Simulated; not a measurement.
Problem. These are the eigenvalues of the occupied orbitals of an atom or ion with whole-number occupations (hartree). Method: scalar-relativistic Kohn-Sham, exchange-only LDA, spin-polarised, spherical densities, point nucleus; computed with a radial shooting solver on a logarithmic mesh with Libxc functionals.

1s: -4768.361
2s: -1024.460
2p: -867.9032
3s: -365.7476
3p: -322.0599
3d: -287.9897
4s: -181.8521

Which element is it, and in what charge state? The configuration may be excited. Open shells, if any, are filled with parallel spins first.

Solution. Z = 95, americium, charge +65: Am65+ in [Ar] 3d10 4s2. The list shows which subshells hold electrons but not how many an open one holds; the 1s level, -4768.4 hartree, gives Z - s = 97.7 by -(Z - s)^2/2, which with screening and relativity narrows Z to a few neighbours, and the depths of the outer levels then fix element, charge and occupations together.

Cost: the run behind this took 0.17 s of wall time on one thread (processor not recorded).
